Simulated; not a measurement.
Sg+, 105 electrons, occupied as [Rn] 5f14 6d1 7s2 6f2 (not the ground configuration).

Method: Dirac Kohn-Sham, PBEsol, spin-unpolarised, spherical densities, point nucleus; open shells fill j = l - 1/2 first; computed with a radial shooting solver on a logarithmic mesh with Libxc functionals.

Energy parts (eV):
part                       energy
total                 -1110700.50
kinetic                1519196.26
electron-nucleus      -3013884.45
Hartree                 400859.35
exchange-correlation    -16871.66

Orbitals (lengths in bohr, moments of r in powers of bohr; <r^-3> diverges for s and p1/2):
| orbital | occ. | eigenvalue (eV) | <r^-3> | small-component weight |
|---|---|---|---|---|
| 1s1/2 | 2 | -165910.6 | - | 1.81e-01 |
| 2s1/2 | 2 | -32847.65 | - | 4.39e-02 |
| 2p1/2 | 2 | -31776.38 | - | 4.40e-02 |
| 2p3/2 | 4 | -23784.10 | 59860 | 3.45e-02 |
| 3s1/2 | 2 | -8667.003 | - | 1.53e-02 |
| 3p1/2 | 2 | -8188.308 | - | 1.53e-02 |
| 3p3/2 | 4 | -6279.483 | 15840 | 1.25e-02 |
| 3d3/2 | 4 | -5581.700 | 2858 | 1.24e-02 |
| 3d5/2 | 6 | -5235.048 | 1994 | 1.17e-02 |
| 4s1/2 | 2 | -2405.376 | - | 5.86e-03 |
| 4p1/2 | 2 | -2182.868 | - | 5.75e-03 |
| 4p3/2 | 4 | -1651.224 | 4512 | 4.66e-03 |
| 4d3/2 | 4 | -1317.844 | 788.0 | 4.44e-03 |
| 4d5/2 | 6 | -1227.606 | 531.5 | 4.20e-03 |
| 4f5/2 | 6 | -788.5298 | 141.6 | 3.85e-03 |
| 4f7/2 | 8 | -762.6343 | 129.6 | 3.76e-03 |
| 5s1/2 | 2 | -599.5806 | - | 2.13e-03 |
| 5p1/2 | 2 | -505.0297 | - | 2.02e-03 |
| 5p3/2 | 4 | -359.7994 | 1223 | 1.58e-03 |
| 5d3/2 | 4 | -225.9621 | 187.9 | 1.35e-03 |
| 5d5/2 | 6 | -204.9638 | 123.8 | 1.26e-03 |
| 6s1/2 | 2 | -112.0136 | - | 5.63e-04 |
| 6p1/2 | 2 | -81.4602 | - | 4.72e-04 |
| 6p3/2 | 4 | -55.5403 | 204.4 | 3.25e-04 |
| 5f5/2 | 6 | -52.6856 | 21.25 | 8.04e-04 |
| 5f7/2 | 8 | -48.9662 | 18.95 | 7.68e-04 |
| 6d3/2 | 1 | -22.6114 | 18.53 | 1.75e-04 |
| 7s1/2 | 2 | -21.7233 | - | 1.05e-04 |
| 6d5/2 | 0 | -20.6014 | 11.69 | 1.57e-04 |
| 7p1/2 | 0 | -14.8425 | - | 7.65e-05 |
| 7p3/2 | 0 | -11.2609 | 29.11 | 5.49e-05 |
| 7d3/2 | 0 | -5.1285 | 2.045 | 2.38e-05 |
| 7d5/2 | 0 | -4.9016 | 1.354 | 2.22e-05 |
| 6f5/2 | 2 | -3.1564 | 0.1615 | 1.41e-05 |
| 6f7/2 | 0 | -3.1293 | 0.1512 | 1.39e-05 |

The highest occupied level is 6f5/2 at -3.156 eV. The configuration is held as typed, so some empty levels lie below it. The density falls to 0.001 e/bohr^3 at r = 5.39 bohr. Summed over all electrons, <r^2> = 136.7 bohr^2, which gives a Langevin (diamagnetic) susceptibility term of -108 x 10^-6 cm^3/mol.

Run on one thread of a shared host, so times are rough (Arm Neoverse V2): 0.24 s of CPU time, 0.24 s wall, 14 iterations on 2686 mesh points.
